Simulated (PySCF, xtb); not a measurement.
B(H)2(F)(HNMe2) (C₂H₉BFN), SMILES FB.CNC (of its parts, which are bonded in the computed structure), neutral, multiplicity 1.

GFN2-xTB (xtb) at its own geometry gives an orbital gap of 9.39 eV and a dipole moment of 6.33 D.

Geometry optimised at PBE-D3(BJ)/def2-SVP. The structure was generated by enumeration; whether it is a known compound was not checked.

**Question.** What does PBE0/def2-TZVP (PySCF) give? (Estimate from the structure and the level; the computed values follow.)

**Answer.** gap 7.89 eV (levels -7.41 and 0.48 eV), dipole 5.50 D.
